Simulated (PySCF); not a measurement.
The same groups moved round the core (benzothiophene chloro+silyl). Gas-phase values, no solvent. Strings in code marks are SMILES.

The S1–T1 gap (TDA) from two functionals at the same geometries (PBE0-D3(BJ)/def2-SVP), both in PySCF: PBE-D3(BJ)/def2-TZVP and PBE0-D3(BJ)/def2-TZVP. Excitations are Tamm–Dancoff values on a coarser integration grid. The basis has no diffuse functions, so Rydberg states are missing or too high.

| species | PBE-D3(BJ)/def2-TZVP (eV) | PBE0-D3(BJ)/def2-TZVP (eV) |
|---|---|---|
| `c1(c2c(ccc1Cl)ccs2)[SiH3]` | 0.96 | 1.38 |
| `[SiH3]c1c(Cl)ccc2sccc12` | 0.90 | 1.25 |
| `[SiH3]c1cc(Cl)c2ccsc2c1` | 0.96 | 1.27 |
| `[SiH3]c1cc(Cl)cc2ccsc12` | 0.85 | 1.20 |
| `[SiH3]c1cc(Cl)cc2sccc12` | 1.01 | 1.41 |
| `c1([SiH3])sc2c(c1)c(Cl)ccc2` | 0.98 | 1.33 |
| `[SiH3]c1cc2cc(Cl)ccc2s1` | 0.86 | 1.22 |
| `[SiH3]c1cc2ccc(Cl)cc2s1` | 1.09 | 1.40 |
| `[SiH3]c1cc2ccsc2cc1Cl` | 0.97 | 1.30 |
| `s1ccc2c1cc([SiH3])c(c2)Cl` | 0.85 | 1.18 |

Over these rows, drawn at random from the members with no instability flagged (it was tested for open shells, ions and some series alone), PBE minus PBE0-D3(BJ): mean -0.35 eV, from -0.42 eV to -0.31 eV.
